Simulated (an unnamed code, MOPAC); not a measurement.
Si29H34(NH2)2 nanodot, groups spread as far apart as possible, neutral singlet in the gas phase. 

Z-matrix (Å, degrees):
```
Si
Si 1 2.3469
Si 1 2.3470 2 109.92
Si 1 2.3500 2 109.33 3 119.40
Si 1 2.3502 2 109.97 4 120.53
Si 2 2.3558 1 110.44 3 -177.96
N 6 1.7640 2 105.70 1 173.40
H 7 1.0255 6 117.47 2 -172.07
H 7 1.0262 8 109.27 6 135.51
Si 2 2.3574 1 110.34 3 -58.24
H 10 1.5103 2 109.33 1 178.37
Si 10 2.3579 11 110.03 2 -122.18
H 12 1.5036 10 112.33 11 50.18
H 12 1.5111 13 107.88 10 118.73
Si 5 2.3580 1 109.27 2 -59.02
H 15 1.5120 5 108.98 1 178.63
Si 15 2.3580 16 109.68 5 -122.57
H 17 1.5039 15 112.71 16 50.25
H 17 1.5110 18 107.86 15 118.61
Si 3 2.3582 1 109.33 2 59.74
H 20 1.5140 3 108.65 1 179.08
Si 3 2.3582 1 109.14 2 -58.77
H 22 1.5138 3 108.98 1 178.80
Si 4 2.3582 1 109.25 2 61.91
H 24 1.5117 4 109.10 1 179.12
Si 5 2.3586 1 109.06 2 -179.82
H 26 1.5119 5 108.94 1 179.16
Si 5 2.3587 1 109.50 2 60.66
H 28 1.5118 5 108.91 1 179.36
Si 4 2.3588 1 109.16 2 -177.93
H 30 1.5119 4 108.92 1 179.23
Si 20 2.3590 21 109.83 3 -124.01
H 32 1.5043 20 112.39 21 49.45
H 32 1.5113 33 107.66 20 118.10
Si 4 2.3593 1 109.44 2 -57.99
H 35 1.5120 4 108.73 1 178.68
Si 2 2.3593 1 109.19 3 61.36
H 37 1.5142 2 108.94 1 179.11
Si 35 2.3594 36 109.65 4 -122.03
H 39 1.5043 35 112.26 36 49.68
H 39 1.5111 40 107.74 35 118.35
Si 30 2.3595 31 109.50 4 -122.24
H 42 1.5039 30 112.38 31 50.31
H 42 1.5109 43 107.89 18 -173.70
Si 28 2.3595 29 109.67 5 -123.05
H 45 1.5040 28 112.59 29 49.52
H 45 1.5112 46 107.80 28 118.37
Si 37 2.3600 38 109.29 9 -152.51
H 48 1.5039 37 112.25 38 49.97
H 48 1.5111 49 107.84 33 -173.50
Si 28 2.3600 29 109.84 5 124.55
H 51 1.5044 28 112.58 29 -49.94
H 51 1.5111 52 107.72 22 118.52
Si 24 2.3609 25 109.07 4 -121.84
H 54 1.5047 24 112.17 25 48.16
H 54 1.5128 55 107.35 13 -170.31
Si 26 2.3623 27 109.22 5 -123.88
H 57 1.5055 26 112.29 27 50.27
H 57 1.5107 58 107.55 52 -176.66
Si 57 2.3589 58 112.35 52 -58.82
N 60 1.7618 57 108.62 58 -52.41
H 61 1.0256 60 116.59 57 58.97
H 61 1.0257 62 109.12 60 -134.69
Si 60 2.3582 61 108.70 62 169.97
H 64 1.5054 60 112.13 61 52.39
H 64 1.5107 65 107.57 40 -171.97
Si 15 2.3638 16 110.50 5 124.54
H 67 1.5063 15 111.86 16 -49.20
H 67 1.5134 68 106.93 46 -173.05
```
Charge 0, multiplicity 1.

All levels are single points at this geometry (PBE-D3(BJ)/def2-SVP); Pople sets use spherical d functions. Orbital energies aren't observables, and empty levels follow the basis.

```
level                           HOMO (eV)  LUMO (eV)  gap (eV)  dipole (D)  vertical IE, Delta-SCF (eV)
------------------------------  ---------  ---------  --------  ----------  ---------------------------
PBE-D3(BJ)/def2-SVP in unnamed      -5.52      -2.35      3.17        1.59                         7.00
PBE0-D3(BJ)/def2-SVP in unnamed     -6.62      -1.75      4.87        1.61                            –
AM1 in MOPAC                        -9.20      -1.73      7.47        1.48                            –
PM3 in MOPAC                        -8.17      -2.69      5.48        0.78                            –
PM6 in MOPAC                        -8.13      -2.45      5.68        1.50                            –
PM7 in MOPAC                        -8.86      -0.64      8.21        1.88                            –
```

The unnamed code is a quantum-chemistry and plane-wave program.
